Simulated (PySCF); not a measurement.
## Atomic charges by several schemes

Species: Ga(CNMe)Me3, C5H12GaN.
Structure used (PBE0-D3(BJ)/def2-SVP), in Å, numbered top down from 1:
```
atom  x, y, z in Å
Ga1    0.0107    0.0036   -1.0998
C2     0.0252   -0.0186    1.0814
N3     0.0063   -0.0204    2.2439
C4    -0.0235   -0.0232    3.6510
H5     0.4859    0.8717    4.0352
H6     0.4830   -0.9212    4.0317
H7    -1.0659   -0.0223    3.9997
C8     1.9756    0.0150   -1.4519
H9     2.1512   -0.0153   -2.5403
H10    2.4851   -0.8596   -1.0170
H11    2.4643    0.9247   -1.0681
C12   -0.9847    1.7094   -1.3921
H13   -1.0572    1.9062   -2.4750
H14   -0.4771    2.5761   -0.9392
H15   -2.0138    1.6700   -1.0005
C16   -0.9819   -1.6965   -1.4293
H17   -1.9873   -1.6883   -0.9784
H18   -0.4432   -2.5803   -1.0517
H19   -1.1156   -1.8376   -2.5150
```

Density: PBE0/pcSseg-1 (pcSseg-2 on Ga) (PySCF); schemes: Mulliken, IAO, Hirshfeld and ESP-fitted. Geometry: PBE0-D3(BJ)/def2-SVP; no solvent, vibrations or thermal averaging. The calculation is non-relativistic, for gallium too.

Problem. Give the atomic charges in each scheme.

Solution. In e:

```tsv
atom	environment	Mulliken	IAO	Hirshfeld	ESP-fitted
Ga1	gallium bonded to 4 C	+0.274	+0.694	+0.371	+0.893
C2	carbon bonded to Ga and N	+0.286	+0.107	+0.081	-0.218
N3	nitrogen bonded to 2 C	-0.451	-0.058	-0.014	+0.265
C4	carbon bonded to N and 3 H	-0.065	-0.312	-0.015	-0.440
H5	hydrogen on C4	+0.161	+0.187	+0.079	+0.190
H6	hydrogen on C4	+0.161	+0.187	+0.079	+0.190
H7	hydrogen on C4	+0.161	+0.187	+0.079	+0.191
C8	carbon bonded to Ga and 3 H	-0.542	-0.730	-0.271	-0.771
H9	hydrogen on C8	+0.125	+0.138	+0.021	+0.143
H10	hydrogen on C8	+0.120	+0.131	+0.015	+0.134
H11	hydrogen on C8	+0.122	+0.131	+0.015	+0.136
C12	carbon bonded to Ga and 3 H	-0.541	-0.730	-0.271	-0.765
H13	hydrogen on C12	+0.124	+0.138	+0.021	+0.143
H14	hydrogen on C12	+0.120	+0.130	+0.015	+0.132
H15	hydrogen on C12	+0.121	+0.131	+0.015	+0.133
C16	carbon bonded to Ga and 3 H	-0.541	-0.730	-0.271	-0.762
H17	hydrogen on C16	+0.120	+0.130	+0.015	+0.132
H18	hydrogen on C16	+0.121	+0.131	+0.015	+0.132
H19	hydrogen on C16	+0.124	+0.138	+0.021	+0.141
```

Mean size of the charges over all atoms: ESP-fitted 0.311 e, IAO 0.269 e, Mulliken 0.225 e, Hirshfeld 0.089 e. Each set sums to the total charge, 0, to within 0.001 e. The Mulliken scheme gives each basis function's population to the atom it is centred on and halves the overlap population of two atoms between them. The ESP scheme fits charges at the nuclei, held to the total charge, to the electrostatic potential on points at 1.4 to 2.0 times the van der Waals radii.

Lowest charge. All schemes pick atoms of one kind: Mulliken C8 (-0.542); IAO C8, C12 and C16 (-0.730); Hirshfeld C8, C12 and C16 (-0.271); ESP-fitted C8 (-0.771).

Highest charge. The schemes don't all agree: Mulliken C2 (+0.286); IAO Ga1 (+0.694); Hirshfeld Ga1 (+0.371); ESP-fitted Ga1 (+0.893).

Problem. How closely do the schemes follow one another over all atoms?

Solution. Correlation coefficient and root-mean-square difference: IAO with ESP-fitted 0.96, 0.119 e; IAO with Hirshfeld 0.95, 0.227 e; Hirshfeld with ESP-fitted 0.91, 0.283 e; Mulliken with IAO 0.89, 0.168 e; Mulliken with Hirshfeld 0.84, 0.175 e; Mulliken with ESP-fitted 0.74, 0.276 e.

Problem. How many electrons does the Hirshfeld scheme count on C12?

Solution. Z − q = 6 − (-0.271) = 6.271.

These values come from a run that also computed NMR shieldings. The run took 2.7 min (with the writing of density and orbital grids) on Intel Xeon at 2.50 GHz, one thread, on a shared host, and the process peaked at 1.2 GiB of memory.
